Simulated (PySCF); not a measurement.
# Does the structure fit the spectrum?

A compound C6H11OP gives the data below (simulated from a calculation) and was assigned the structure `CP1CCC(=O)CC1`.

¹³C{¹H} NMR (computed): δ 223.3 (C), 45.4 (C), 41.9 (CH2), 36.8 (CH3, 2C), 14.5 (CH3).

¹H NMR (400 MHz, computed): δ 1.59 (m, 6H), 1.50 (m, 2H), 1.21 (t, 3H).

Isolated molecule, one computed conformer, no relativistic terms, equivalent nuclei averaged. PBE0/pcSseg-1 with gauge-including orbitals; coordinates at the GFN2-xTB level; PySCF 2.14.

δ = σ(ref) − σ, references computed at the same level: ¹H (31.72 ppm) and ¹³C (186.93 ppm) vs TMS.

Question: Compare with the shifts computed for the proposed structure, pairing carbons in order of shift.

Answer: Mapped SMILES: `[CH3:1][P:2]1[CH2:3][CH2:4][C:5](=[O:6])[CH2:7][CH2:8]1`. Hydrogens are named by the atom that carries them.

```csv
atom,computed for proposal,given list,difference
C5,214.6,223.3,-8.7
C4,43.1,45.4,-2.3
C7,43.1,41.9,+1.2
C3,36.5,36.8,-0.3
C8,36.5,36.8,-0.3
C1,17.2,14.5,+2.7
```

The rms difference is 3.9 ppm and the largest -8.7 ppm at C5 (ketone carbonyl carbon). The proposal also would give 4 carbon signals, not 5. The carbon types in order of shift don't match either: C, CH2, CH2, CH2, CH2, CH3 for the proposal against C, C, CH2, CH3, CH3, CH3 in the data. The proposal doesn't fit.

Question: Which isomer fits?

Answer: SMILES CC(CC)(C)P=C=O.

- δC 223.3: central carbon of a heterocumulene.
- δC 41.9: sp3 CH2; a saturated carbon with 2 carbon neighbours and no heteroatom attached.
- δC 36.8, 14.5: methyl carbon; aliphatic region, no heteroatom directly attached.
- δH 1.50: hydrogen on an sp3 CH2.

Other isomers checked: C=C[C@@H]1[C@@H](C)C[P@H]1=O (rms 47.4 ppm).

This is the structure that produced the data.

Splittings by ³¹P in the carbon and heteronuclear signals aren't shown, as no couplings were computed. Shifts are as computed. Against solution values, carbons near 30 ppm lie about +3 ppm off and those near 130 ppm about +5 ppm. Of 1211 compounds with measured shifts, 218 miss one by over three times the rms of a fit or turn the order of signals round; such compounds aren't used in these exercises. No couplings were computed; multiplicities are counted from neighbouring protons, with m where these are inequivalent, close in shift, in a saturated or five-membered ring or joined by F or P, and br s for small geminal =CH2 splittings.

Time and hardware: 3 timed runs behind this (PBE0/pcSseg-1 NMR shielding; inputs of 19 atoms) took 55 s to 1.8 min of wall time each, on one thread of Arm Neoverse N1 (where recorded). Some hosts were shared with other jobs.
